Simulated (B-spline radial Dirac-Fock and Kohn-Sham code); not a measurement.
# Electron momentum distribution of Th⁶¹⁺: Compton profiles

System: Th⁶¹⁺, [Ar] 3d10 4s1.

The computed values come from a radial finite-basis atomic code: the impulse approximation on configuration-average Dirac-Fock orbitals. pz is in atomic units of momentum; subshell profiles are per electron, for a selection of subshells; open shells are spread over both j values by their weights.

```
  pz  J total  J 1s1/2  J 3p1/2  J 3d5/2  J 4s1/2
   0   0.8361  0.00769   0.0341   0.0249   0.0970
 0.6   0.8334  0.00769   0.0341   0.0249   0.0950
0.82   0.8310  0.00769   0.0341   0.0249   0.0934
 1.1   0.8271  0.00769   0.0341   0.0249   0.0906
 1.5   0.8197  0.00768   0.0341   0.0249   0.0854
   2   0.8080  0.00768   0.0341   0.0249   0.0774
 2.7   0.7881  0.00767   0.0340   0.0249   0.0646
 3.7   0.7558  0.00766   0.0338   0.0249   0.0459
 4.9   0.7161  0.00763   0.0331   0.0248   0.0281
 6.7   0.6600  0.00759   0.0311   0.0246   0.0156
   9   0.5875  0.00751   0.0266   0.0238   0.0138
  12   0.4801  0.00738   0.0189   0.0214   0.0108
  16   0.3427  0.00715  0.00945   0.0162  0.00370
  22   0.2028  0.00671  0.00265  0.00841  0.00161
  30   0.1066  0.00601  0.00133  0.00280  0.00111
```

J(0) = 0.8361. The 3p3/2 subshell gives the largest part, 18 %.

Mean momentum ⟨p⟩ by subshell (a.u.): 1s1/2 107, 2s1/2 38.1, 2p1/2 49.5, 2p3/2 40.4, 3s1/2 19.5, 3p1/2 23.1, 3p3/2 20.5, 3d3/2 24.5, 3d5/2 23.6, 4s1/2 12.4.
